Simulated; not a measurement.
`C=C(F)Cl` + `[NH2][SnH3]` → `C=C(F)[NH][SnH3]` + HCl  (substitution at a C–Cl bond)

Computed with an electronic-structure code on PBE0-D4/def2-TZVP structures; ΔE is electronic, products minus reactants. CCSD(T)/CBS adds triple-zeta CCSD(T) − MP2 to the extrapolated MP2 energy (def2 sets, frozen cores). This one scheme is used for every species. DFT in def2-TZVPP. B3LYP here is the variant with VWN-RPA as its local correlation; programs differ in this. def2 core potentials past Kr. For Sn outer-core shells are correlated without core-valence functions, which leaves a few kJ/mol of doubt a bond. One conformer a species, not always the lowest.

```
          level  ΔE (kcal/mol)  difference from CCSD(T)/CBS
       B3LYP-D4          -12.7                         -0.7
        ωB97X-V          -12.7                         -0.7
        ωB97M-V          -12.6                         -0.6
           PBE0          -11.7                          0.3
          B3LYP          -11.3                          0.7
  HF/def2-TZVPP          -14.6                         -2.6
 MP2/def2-TZVPP          -12.6                         -0.6
CCSD/def2-TZVPP          -12.9                         -0.9
  MP2/CBS(def2)          -12.2                         -0.2
 CCSD/CBS(def2)          -12.5                         -0.5
    CCSD(T)/CBS          -12.0                            0
```

Largest T1 diagnostic among the species: 0.013.

The D4 term adds −1.4 kcal/mol with B3LYP and −0.8 kcal/mol with PBE0; it sums over pairs of atoms, weighted by their polarisabilities, and B3LYP, whose exchange is more repulsive, gets the larger term. In def2-TZVPP, CCSD(T) changes the Hartree–Fock value by +2.2 kcal/mol (the triples alone add +0.5 kcal/mol) and MP2 changes it by +2.0 kcal/mol.

CCSD(T)/CBS has its own doubt, a few kJ/mol and more with outer-core shells, so smaller differences from it don't rank the levels.

Wall times of runs on species here (2 to 11 atoms): PBE0-D4/def2-TZVPP single point (4 runs), 0.2 to 3.5 s each on 2 to 4 threads; B97M-V/def2-TZVPP single point (3 runs), 0.7 to 7 s each on 2 threads; PBE0-D4/def2-TZVP relaxation (4 runs), 0.65 to 31 s each on 2 to 4 threads; PBE0-D4/def2-TZVP vibrational analysis (3 runs), 1.5 to 73 s each on 2 threads. The processor was Arm Neoverse V1 (where recorded). Some hosts were shared, and the program was a development build.
